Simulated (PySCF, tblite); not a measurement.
## Complex of Zn2+ and 2 × ammonia

A gas-phase complex of Zn2+ and 2 × ammonia; charge +2, singlet. The structure comes from a short search (6 tight-binding starts) and was relaxed by PBE0-D3(BJ)/def2-SVPD; another way of binding may lie lower. Frequencies by PBE0-D3(BJ)/def2-SVPD show no clear imaginary mode.

Parts: 1 = Zn2+ ([Zn+2]), atoms 1, charge +2; 2 = ammonia (N), atoms 2–5; 3 = ammonia (N), atoms 6–9.

Coordinates in Å:
```
Zn1    -0.612   -0.284   -0.998
N2     -0.445   -2.219   -1.027
H3      0.467   -2.553   -0.684
H4     -0.548   -2.621   -1.970
H5     -1.149   -2.695   -0.445
N6     -0.779    1.651   -0.970
H7     -1.748    1.977   -1.096
H8     -0.233    2.115   -1.710
H9     -0.459    2.072   -0.086
```

Contacts between parts, classed by geometry: Zn1···N6 1.942 Å (bond); Zn1···N2 1.942 Å (bond).

The parts are joined by the bonds Zn1–N6 and Zn1–N2, so these are energies of forming such bonds; deforming the relaxed parts to their shape in the adduct costs 0.9 kcal/mol, which the interaction energies leave out.

Interaction energies are complex less parts, with the parts frozen as they stand in it; counterpoise-corrected, in kcal/mol (PySCF).

Give the interaction energy at each level run.


```
                  level  interaction  superposition error removed
wB97M-D3(BJ)/def2-TZVPD      -239.09                        -1.05
 PBE0-D3(BJ)/def2-TZVPD      -245.84                        -1.07
```

What holds them together? Decompose the wB97M-D3(BJ)/def2-TZVPD energy: frozen parts, their antisymmetrised product, then relaxation.

electrostatic -231.3, Pauli repulsion +128.8, orbital relaxation -135.1, dispersion correction -2.5 kcal/mol, which sum to the value before the counterpoise correction; the Pauli term holds the exchange-correlation of the frozen density too. Of the attraction, 63 % is electrostatic, 37 % is orbital relaxation, 1 % is dispersion correction.

Are the pair energies additive?

The pairs sum to -262.20 kcal/mol (1–2 -132.3, 1–3 -132.3, 2–3 2.3); the rest of +23.11 is a many-body weakening.

The parts were also relaxed and run alone, at the levels used for the complex: shieldings by PBE0/pcSseg-2; core levels by delta-SCF with SCAN, pcX-2 on the ionised atom and pcseg-1 elsewhere, spin-free X2C.

How do these values change when the complex forms?


```csv
property,alone,in the complex,change
shielding of Zn1 (ppm),2507.4,1858.6,-648.8
shielding of N6 (ppm),262.5,250.3,-12.2
shielding of N2 (ppm),262.5,250.3,-12.2
N6 1s core level (eV),405.54,418.35,+12.80
```

What are the binding energy from relaxed parts (wB97M-D3(BJ)/def2-TZVPD), and ΔH and ΔG of association at 298.15 K and 1 atm?

-238.24 kcal/mol, -232.29 with zero-point energy; ΔH -234.2 and ΔG -216.9 kcal/mol, from harmonic vibrations by PBE0-D3(BJ)/def2-SVPD with low modes damped.

Multiply charged ions in the gas phase bind far more strongly than in solution.

Cost (inputs of 9 atoms), on one thread of Arm Neoverse V1: PBE0/pcSseg-2 NMR shielding in PySCF, 32 s. The hosts were shared, so the times are rough.
